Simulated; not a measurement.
A set of 12 reactions (atomization), with CCSD(T)/CBS values in kJ/mol:

```
                                        reaction      ΔE
    `[CH3][In]([F])[F]` → C• + 2 F• + 3 H• + In•  2378.2
   `F[Si](F)(F)S[Si](F)(F)F` → 6 F• + S• + 2 Si•  4201.2
   `C=CC[SiH](OC)OC` → 5 C• + 12 H• + 2 O• + Si•  8025.3
         `CC(=N)C[SeH]` → 3 C• + 7 H• + N• + Se•  4514.1
              `BOC#N` → B• + C• + 2 H• + N• + O•  2534.7
         `CC(O)(F)C=O` → 3 C• + F• + 5 H• + 2 O•  4559.7
   `B[Se]C(N)O` → B• + C• + 6 H• + N• + O• + Se•  3855.3
`O[Si](O)(O)[O][GaH2]` → Ga• + 5 H• + 4 O• + Si•  4249.4
       `BC(O)[SiH3]` → B• + C• + 7 H• + O• + Si•  3732.9
         `CC[NH][GaH2]` → 2 C• + Ga• + 8 H• + N•  4098.8
        `BC(=C)NCF` → B• + 3 C• + F• + 7 H• + N•  5073.6
`C#[C][Al]([CH3])[NH]C` → Al• + 4 C• + 8 H• + N•  5511.9
```

Computed with an electronic-structure code on PBE0-D4/def2-TZVP structures; ΔE is electronic, products minus reactants. CCSD(T)/CBS is the MP2 limit (def2-TZVPP, def2-QZVPP) plus CCSD(T) − MP2 in def2-TZVPP, frozen cores. This one scheme is used for every species, atoms too. DFT in def2-TZVPP. B3LYP here is the variant with VWN-RPA as its local correlation; programs differ in this. No spin–orbit coupling; open shells (•) take unrestricted orbitals. Spin–orbit coupling would lower the free atoms: a little for Al, B, C, F, O, S, Si; clearly for Ga, Se; strongly for In. Elements past krypton have def2 core potentials. For Ga, In, Se outer-core shells are correlated without core-valence functions, so the limit isn't a true one: a few kJ/mol of doubt a bond, and 10 to 20 or more in all where bonds break to atoms. Scalar relativity is left out up to krypton. One conformer a species, not always the lowest. Close contacts that the SMILES don't draw, and that count in the energies: Ga···O 2.20 Å in `O[Si](O)(O)[O][GaH2]`.

Give the mean, mean absolute and largest difference (level minus CCSD(T)/CBS, kJ/mol) for: PBE-D4, PBE0-D4, B3LYP-D4, B2PLYP, r2SCAN, B3LYP, HF/def2-TZVPP, MP2/def2-TZVPP, SCS-MP2/def2-TZVPP, CCSD/def2-TZVPP, CCSD(T)/def2-TZVPP, MP2/def2-QZVPP, HF/CBS(def2), MP2/CBS(def2). (Estimate.)

The calculation gave: 
```
             level     mean  mean absolute  largest
            PBE-D4     89.7           92.4    175.6
           PBE0-D4     -7.0           37.7   -114.0
          B3LYP-D4    -12.2           31.4   -102.0
            B2PLYP    -49.8           51.8    -98.3
            r2SCAN      0.2           14.9    -33.2
             B3LYP    -50.2           54.3   -156.4
     HF/def2-TZVPP  -1238.5         1238.5  -2084.2
    MP2/def2-TZVPP    -21.9           43.5     82.4
SCS-MP2/def2-TZVPP    -56.4           57.1   -107.6
   CCSD/def2-TZVPP   -189.3          189.3   -302.0
CCSD(T)/def2-TZVPP   -118.3          118.3   -193.5
    MP2/def2-QZVPP     48.7           52.2    177.2
      HF/CBS(def2)  -1229.4         1229.4  -2071.0
     MP2/CBS(def2)     96.4           96.4    233.8
```

The largest T1 diagnostic in the set is 0.018, for Al• (customary mark 0.045).

CCSD(T)/CBS is a level of theory with its own doubt, and the functionals carry their triple-zeta basis error, so these figures describe this set and don't rank the functionals.

Wall times of runs on species here (6 to 20 atoms): PBE-D4/def2-TZVPP single point (12 runs), 1.4 to 8.5 s each on 2 to 4 threads, plus one NVIDIA H100 GPU for 3 of the runs; PBE0-D4/def2-TZVPP single point (12 runs), 1.6 to 14 s each on 2 to 4 threads, plus one NVIDIA H100 GPU for 3 of the runs; B3LYP-D4/def2-TZVPP single point (12 runs), 2.1 to 23 s each on 2 to 4 threads, plus one NVIDIA H100 GPU for 3 of the runs; PBE0-D4/def2-TZVP relaxation (12 runs), 14 to 72 s each on 2 to 4 threads, plus one NVIDIA H100 GPU for 3 of the runs; PBE0-D4/def2-TZVP vibrational analysis (8 runs), 47 s to 5.7 min each on 2 to 4 threads, plus one NVIDIA H100 GPU for 2 of the runs; CCSD(T)/def2-TZVPP single point (12 runs), 7.5 s to 21 min each on 2 to 4 threads, plus one NVIDIA H100 GPU for 3 of the runs. They ran on various AMD EPYC, Arm Neoverse and Intel Xeon processors (where recorded). Some hosts and some GPUs were shared, and the program was a development build.
